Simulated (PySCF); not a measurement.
PySCF job for C₂H₅NOSi, SMILES N#CC[SiH2]O, PBE/def2-TZVP. Geometry: B3LYP-D3(BJ)/def2-SVP. The structure was generated by enumeration, and PubChem lists no compound with its InChIKey, so it may never have been made. One conformer was computed; it need not be the lowest.

```python
import numpy as np
from pyscf import gto, scf, dft, lo
from pyscf.data import radii
from pyscf.prop.polarizability import rks as pol

mol = gto.M(
    atom='''
    N    -0.33260163   -2.86340571   -0.00000000
    C     0.19758820   -1.83211979   -0.00000000
    C     0.80170510   -0.51037091   -0.00000000
    Si   -0.50406231    0.86854192    0.00000000
    O     0.40708137    2.26408468    0.00000000
    H     1.44437529   -0.38813479   -0.88778433
    H     1.44437529   -0.38813479    0.88778433
    H    -1.35453578    0.74420534    1.21684050
    H    -1.35453578    0.74420534   -1.21684050
    H    -0.04700594    3.11437874    0.00000000
    ''',
    basis='def2-TZVP',
    charge=0,
    spin=0,
    symmetry=True,
    max_memory=1600,
    verbose=4,
)
mf = dft.RKS(mol, xc='pbe').density_fit(auxbasis='def2-universal-jkfit')
mf.grids.level = 3
mf.conv_tol = 1e-10
mf.max_cycle = 100
mf.kernel()
mf.analyze()

# [left out here: the lines that compute and print the populations, bond orders and multipoles]
```

It prints:

```
PySCF version 2.14.0

[INPUT] verbose = 4
[INPUT] num. atoms = 10
[INPUT] num. electrons = 46
[INPUT] charge = 0
[INPUT] spin (= nelec alpha-beta = 2S) = 0
[INPUT] symmetry True subgroup None
[INPUT] Mole.unit = angstrom
[INPUT] Symbol           X                Y                Z      unit          X                Y                Z       unit  Magmom
[INPUT]  1 N     -0.332601630000  -2.863405710000   0.000000000000 AA   -0.628525989284  -5.411052575416   0.000000000000 Bohr   0.0
[INPUT]  2 C      0.197588200000  -1.832119790000   0.000000000000 AA    0.373387583446  -3.462204630496   0.000000000000 Bohr   0.0
[INPUT]  3 C      0.801705100000  -0.510370910000   0.000000000000 AA    1.515003071667  -0.964461241845   0.000000000000 Bohr   0.0
[INPUT]  4 Si    -0.504062310000   0.868541920000   0.000000000000 AA   -0.952539715616   1.641306356504   0.000000000000 Bohr   0.0
[INPUT]  5 O      0.407081370000   2.264084680000   0.000000000000 AA    0.769272299713   4.278499968024   0.000000000000 Bohr   0.0
[INPUT]  6 H      1.444375290000  -0.388134790000  -0.887784330000 AA    2.729473719189  -0.733468452516  -1.677669241380 Bohr   0.0
[INPUT]  7 H      1.444375290000  -0.388134790000   0.887784330000 AA    2.729473719189  -0.733468452516   1.677669241380 Bohr   0.0
[INPUT]  8 H     -1.354535780000   0.744205340000   1.216840500000 AA   -2.559701650124   1.406344273039   2.299495282279 Bohr   0.0
[INPUT]  9 H     -1.354535780000   0.744205340000  -1.216840500000 AA   -2.559701650124   1.406344273039  -2.299495282279 Bohr   0.0
[INPUT] 10 H     -0.047005940000   3.114378740000   0.000000000000 AA   -0.088828352828   5.885322866768   0.000000000000 Bohr   0.0

nuclear repulsion = 201.267902875213
point group symmetry = Cs
symmetry origin: [ 3.69729021e-09 -4.10809956e-10  0.00000000e+00]
symmetry axis x: [ 1.00000000e+00 -1.94758987e-09 -8.27489474e-19]
symmetry axis y: [-1.94758987e-09 -1.00000000e+00  5.20446066e-19]
[...]
MO #144 (A' #95), energy= 3.18191800204549 occ= 0
MO #145 (A' #96), energy= 3.22474041011441 occ= 0
MO #146 (A" #50), energy= 3.22547146547323 occ= 0
MO #147 (A' #97), energy= 3.2882372566642 occ= 0
MO #148 (A' #98), energy= 3.35269238773557 occ= 0
MO #149 (A" #51), energy= 3.38821090802307 occ= 0
MO #150 (A' #99), energy= 3.4889087443512 occ= 0
MO #151 (A" #52), energy= 3.5482842509129 occ= 0
MO #152 (A' #100), energy= 3.61604268075266 occ= 0
MO #153 (A' #101), energy= 3.72039993165216 occ= 0
MO #154 (A" #53), energy= 3.79834269195047 occ= 0
MO #155 (A' #102), energy= 3.87785692063693 occ= 0
MO #156 (A" #54), energy= 3.88314125856285 occ= 0
MO #157 (A' #103), energy= 3.9540410281917 occ= 0
MO #158 (A' #104), energy= 4.11609917806568 occ= 0
MO #159 (A" #55), energy= 4.28239658643616 occ= 0
MO #160 (A' #105), energy= 4.34306032387094 occ= 0
MO #161 (A' #106), energy= 4.43298074423621 occ= 0
MO #162 (A" #56), energy= 4.44500447753785 occ= 0
MO #163 (A' #107), energy= 4.56669429471189 occ= 0
MO #164 (A" #57), energy= 4.5844878611081 occ= 0
MO #165 (A' #108), energy= 4.78944593981657 occ= 0
MO #166 (A" #58), energy= 4.9996935913768 occ= 0
MO #167 (A' #109), energy= 5.01297615625315 occ= 0
MO #168 (A" #59), energy= 5.05161264858666 occ= 0
MO #169 (A" #60), energy= 5.05860454489814 occ= 0
MO #170 (A' #110), energy= 5.06317761369263 occ= 0
MO #171 (A' #111), energy= 5.08043422116273 occ= 0
MO #172 (A" #61), energy= 5.27564041071177 occ= 0
MO #173 (A' #112), energy= 5.32130598846558 occ= 0
MO #174 (A' #113), energy= 5.47355060332585 occ= 0
MO #175 (A" #62), energy= 5.59367787707189 occ= 0
MO #176 (A' #114), energy= 5.61351415780309 occ= 0
MO #177 (A' #115), energy= 5.91585415093721 occ= 0
MO #178 (A" #63), energy= 6.0348390951295 occ= 0
MO #179 (A' #116), energy= 6.04511647620922 occ= 0
MO #180 (A" #64), energy= 6.21082852927756 occ= 0
MO #181 (A' #117), energy= 6.27977861814448 occ= 0
MO #182 (A' #118), energy= 6.33749873855531 occ= 0
MO #183 (A" #65), energy= 6.41309431224537 occ= 0
MO #184 (A' #119), energy= 6.4342900850918 occ= 0
MO #185 (A' #120), energy= 6.7526983999738 occ= 0
MO #186 (A' #121), energy= 6.87039092650576 occ= 0
MO #187 (A' #122), energy= 11.2253504265423 occ= 0
MO #188 (A' #123), energy= 22.1005052535337 occ= 0
MO #189 (A' #124), energy= 23.0131856481976 occ= 0
MO #190 (A' #125), energy= 31.7806568042651 occ= 0
MO #191 (A' #126), energy= 43.0469205044281 occ= 0
 ** Mulliken pop on meta-lowdin orthogonal AOs  **
 ** Mulliken pop  **
pop of  0 N 1s            1.99989
pop of  0 N 2s            1.57365
pop of  0 N 3s            0.01661
pop of  0 N 4s            0.00041
pop of  0 N 5s            0.00010
pop of  0 N 2px           1.16454
pop of  0 N 2py           1.38351
pop of  0 N 2pz           1.06986
pop of  0 N 3px           0.00114
pop of  0 N 3py           0.00195
pop of  0 N 3pz           0.00048
pop of  0 N 4px           0.00043
pop of  0 N 4py           0.00129
pop of  0 N 4pz           0.00015
pop of  0 N 3dxy          0.00568
pop of  0 N 3dyz          0.00196
pop of  0 N 3dz^2         0.00247
pop of  0 N 3dxz          0.00048
pop of  0 N 3dx2-y2       0.00412
pop of  0 N 4dxy          0.00021
pop of  0 N 4dyz          0.00001
pop of  0 N 4dz^2         0.00011
pop of  0 N 4dxz          0.00000
pop of  0 N 4dx2-y2       0.00013
pop of  0 N 4f-3          0.00010
pop of  0 N 4f-2          0.00004
pop of  0 N 4f-1          0.00031
pop of  0 N 4f+0          0.00003
pop of  0 N 4f+1          0.00008
pop of  0 N 4f+2          0.00002
pop of  0 N 4f+3          0.00063
pop of  1 C 1s            1.99985
pop of  1 C 2s            0.94170
pop of  1 C 3s            0.01015
pop of  1 C 4s            0.00083
pop of  1 C 5s            0.00019
pop of  1 C 2px           0.96664
pop of  1 C 2py           0.99327
pop of  1 C 2pz           0.95676
pop of  1 C 3px           0.00520
pop of  1 C 3py           0.01226
pop of  1 C 3pz           0.00207
pop of  1 C 4px           0.00050
pop of  1 C 4py           0.00062
pop of  1 C 4pz           0.00030
pop of  1 C 3dxy          0.00153
pop of  1 C 3dyz          0.00076
pop of  1 C 3dz^2         0.00073
pop of  1 C 3dxz          0.00045
pop of  1 C 3dx2-y2       0.00169
pop of  1 C 4dxy          0.00030
pop of  1 C 4dyz          0.00041
pop of  1 C 4dz^2         0.00004
pop of  1 C 4dxz          0.00007
pop of  1 C 4dx2-y2       0.00026
pop of  1 C 4f-3          0.00081
pop of  1 C 4f-2          0.00031
pop of  1 C 4f-1          0.00116
pop of  1 C 4f+0          0.00031
pop of  1 C 4f+1          0.00030
pop of  1 C 4f+2          0.00019
pop of  1 C 4f+3          0.00221
pop of  2 C 1s            1.99985
pop of  2 C 2s            1.04561
pop of  2 C 3s            0.00204
pop of  2 C 4s            0.00337
pop of  2 C 5s            0.00032
pop of  2 C 2px           1.16783
pop of  2 C 2py           1.08628
pop of  2 C 2pz           1.15116
pop of  2 C 3px           0.00243
pop of  2 C 3py           0.00276
pop of  2 C 3pz           0.00203
pop of  2 C 4px           0.00100
pop of  2 C 4py           0.00211
pop of  2 C 4pz           0.00059
pop of  2 C 3dxy          0.00157
pop of  2 C 3dyz          0.00019
pop of  2 C 3dz^2         0.00131
pop of  2 C 3dxz          0.00074
pop of  2 C 3dx2-y2       0.00051
pop of  2 C 4dxy          0.00018
pop of  2 C 4dyz          0.00017
pop of  2 C 4dz^2         0.00011
pop of  2 C 4dxz          0.00047
pop of  2 C 4dx2-y2       0.00039
pop of  2 C 4f-3          0.00022
pop of  2 C 4f-2          0.00003
pop of  2 C 4f-1          0.00009
pop of  2 C 4f+0          0.00005
pop of  2 C 4f+1          0.00128
pop of  2 C 4f+2          0.00012
pop of  2 C 4f+3          0.00055
pop of  3 Si 1s           1.99998
pop of  3 Si 2s           1.99957
pop of  3 Si 3s           1.01827
pop of  3 Si 4s           0.00457
pop of  3 Si 5s           0.00035
pop of  3 Si 2px          1.99979
pop of  3 Si 2py          1.99978
pop of  3 Si 2pz          1.99980
pop of  3 Si 3px          0.68264
pop of  3 Si 3py          0.48385
pop of  3 Si 3pz          0.86383
pop of  3 Si 4px          0.01096
pop of  3 Si 4py          0.00738
pop of  3 Si 4pz          0.01079
pop of  3 Si 5px          0.00108
pop of  3 Si 5py          0.00183
pop of  3 Si 5pz          0.00042
pop of  3 Si 6px          0.00014
pop of  3 Si 6py          0.00018
pop of  3 Si 6pz          0.00008
pop of  3 Si 3dxy         0.00939
pop of  3 Si 3dyz         0.01134
pop of  3 Si 3dz^2        0.00503
pop of  3 Si 3dxz         0.01069
pop of  3 Si 3dx2-y2      0.00634
pop of  3 Si 4dxy         0.00199
pop of  3 Si 4dyz         0.00057
pop of  3 Si 4dz^2        0.00150
pop of  3 Si 4dxz         0.00360
pop of  3 Si 4dx2-y2      0.00225
pop of  3 Si 4f-3         0.00046
pop of  3 Si 4f-2         0.00020
pop of  3 Si 4f-1         0.00032
pop of  3 Si 4f+0         0.00020
pop of  3 Si 4f+1         0.00110
pop of  3 Si 4f+2         0.00023
pop of  3 Si 4f+3         0.00058
pop of  4 O 1s            1.99993
pop of  4 O 2s            1.63831
pop of  4 O 3s            0.00292
pop of  4 O 4s            0.00099
pop of  4 O 5s            0.00008
pop of  4 O 2px           1.74584
pop of  4 O 2py           1.42323
pop of  4 O 2pz           1.88811
pop of  4 O 3px           0.00365
pop of  4 O 3py           0.00389
pop of  4 O 3pz           0.00677
pop of  4 O 4px           0.00070
pop of  4 O 4py           0.00058
pop of  4 O 4pz           0.00016
pop of  4 O 3dxy          0.00468
pop of  4 O 3dyz          0.00009
pop of  4 O 3dz^2         0.00270
pop of  4 O 3dxz          0.00210
pop of  4 O 3dx2-y2       0.00178
pop of  4 O 4dxy          0.00040
pop of  4 O 4dyz          0.00008
pop of  4 O 4dz^2         0.00035
pop of  4 O 4dxz          0.00019
pop of  4 O 4dx2-y2       0.00021
pop of  4 O 4f-3          0.00008
pop of  4 O 4f-2          0.00000
pop of  4 O 4f-1          0.00030
pop of  4 O 4f+0          0.00016
pop of  4 O 4f+1          0.00014
pop of  4 O 4f+2          0.00006
pop of  4 O 4f+3          0.00045
pop of  5 H 1s            0.82439
pop of  5 H 2s            0.00478
pop of  5 H 3s            0.00286
pop of  5 H 2px           0.00027
pop of  5 H 2py           0.00011
pop of  5 H 2pz           0.00035
pop of  6 H 1s            0.82439
pop of  6 H 2s            0.00478
pop of  6 H 3s            0.00286
pop of  6 H 2px           0.00027
pop of  6 H 2py           0.00011
pop of  6 H 2pz           0.00035
pop of  7 H 1s            1.09650
pop of  7 H 2s            0.00380
pop of  7 H 3s            0.00125
pop of  7 H 2px           0.00124
pop of  7 H 2py           0.00020
pop of  7 H 2pz           0.00287
pop of  8 H 1s            1.09650
pop of  8 H 2s            0.00380
pop of  8 H 3s            0.00125
pop of  8 H 2px           0.00124
pop of  8 H 2py           0.00020
pop of  8 H 2pz           0.00287
pop of  9 H 1s            0.62857
pop of  9 H 2s            0.00673
pop of  9 H 3s            0.00627
pop of  9 H 2px           0.00140
pop of  9 H 2py           0.00062
pop of  9 H 2pz           0.00159
 [note: PySCF takes these on meta-Lowdin orbitals]
 ** Mulliken atomic charges  **
charge of    0N =     -0.23039
charge of    1C =      0.09814
charge of    2C =     -0.47534
charge of    3Si =      0.85895
charge of    4O =     -0.72891
charge of    5H =      0.16724
charge of    6H =      0.16724
charge of    7H =     -0.10587
charge of    8H =     -0.10587
charge of    9H =      0.35481
Dipole moment(X, Y, Z, Debye):  0.72912,  4.51651,  0.00000
Mulliken charges [ 0.0435 -0.2896 -0.201   0.3607 -0.4812  0.1549  0.1549 -0.0286 -0.0286
  0.3148] spin [0. 0. 0. 0. 0. 0. 0. 0. 0. 0.]
lowdin charges [ 0.0574 -0.243  -0.3456  0.1815 -0.1142  0.1746  0.1746 -0.0321 -0.0321
  0.1788] spin [0. 0. 0. 0. 0. 0. 0. 0. 0. 0.]
meta_lowdin charges [-0.2304  0.0981 -0.4753  0.8589 -0.7289  0.1672  0.1672 -0.1059 -0.1059
  0.3548] spin [0. 0. 0. 0. 0. 0. 0. 0. 0. 0.]
IAO charges [-0.2541  0.1334 -0.5971  1.0055 -0.7771  0.1975  0.1975 -0.1392 -0.1392
  0.3728] spin [0. 0. 0. 0. 0. 0. 0. 0. 0. 0.]
bond order N1-C2: Mayer 3.120, Wiberg (Lowdin) 3.311
bond order N1-C3: Mayer 0.030, Wiberg (Lowdin) 0.250
bond order C2-C3: Mayer 1.025, Wiberg (Lowdin) 1.385
bond order C2-Si4: Mayer 0.047, Wiberg (Lowdin) 0.194
bond order C3-Si4: Mayer 0.937, Wiberg (Lowdin) 1.066
bond order Si4-O5: Mayer 1.219, Wiberg (Lowdin) 1.708
bond order C3-H6: Mayer 0.907, Wiberg (Lowdin) 0.808
bond order C3-H7: Mayer 0.907, Wiberg (Lowdin) 0.808
bond order Si4-H8: Mayer 0.922, Wiberg (Lowdin) 0.927
bond order Si4-H9: Mayer 0.922, Wiberg (Lowdin) 0.927
bond order Si4-H10: Mayer 0.032, Wiberg (Lowdin) 0.106
bond order O5-H10: Mayer 0.880, Wiberg (Lowdin) 1.021
dipole / D [ 0.7291  4.5165 -0.    ] traceless quadrupole (Buckingham) / D A [[ 3.7666 -8.9178  0.    ]
 [-8.9178 -7.3532  0.    ]
 [ 0.      0.      3.5866]]
ESP charges [-0.4448  0.3085 -0.3303  0.5762 -0.65    0.1673  0.1673 -0.11   -0.11
  0.4257]
Isotropic polarizability 56.8037675318
Polarizability anisotropy 23.7444396179
```

The run converged.

Cost: around 60 core-seconds (rough).
